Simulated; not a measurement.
Starting geometry of a relaxation: Be3O3, start arrangement: zigzag chain, atoms in the order Be-O-Be-O-Be-O.

```xyz
6

Be    -0.4142     0.0000    -3.6040
O      0.4142     0.0000    -2.1624
Be    -0.4142     0.0000    -0.7208
O      0.4142     0.0000     0.7208
Be    -0.4142     0.0000     2.1624
O      0.4142     0.0000     3.6040
```
Charge 0, spin multiplicity 1.

Method: PBE0-D3(BJ)/def2-TZVP, restricted as run.

After 16 energy evaluations the energy has fallen by 118.0 kcal/mol and the network of the start is kept, and the end is a linear chain Be–O–Be–O–Be–O, SMILES [Be][O][Be][O][Be][O]. The end point (C∞v): very flat minimum (lowest mode 1i cm⁻¹).

Final geometry:
```xyz
6

Be    -0.1655    -0.0058    -3.5124
O     -0.1064     0.0153    -2.1518
Be    -0.0303    -0.0042    -0.6989
O      0.0380    -0.0109     0.6858
Be     0.1004     0.0006     2.1305
O      0.1638     0.0050     3.5468
```

Another start of this set ends 129.1 kcal/mol lower at this level (planar, 9 bonds (3 Be with 4 neighbours, 3 O with 2 neighbours); D3h). This linear structure has bending modes that are not degenerate, as happens for one component of a Π or Δ state; one real determinant describes such a state only in part, and the triplet of the same configuration is expected lower. The multiplicity was held at 1; other spin states were not compared, and one may lie lower. Bonds are judged by distance (1.2 times the sum of covalent radii, 1.32 for bridging hydrogen, 1.5 where pieces are held stiffly; atoms across a flat four-ring of two O, N, S or halogen bridges, and doubly bridged s-block atoms, are not joined).
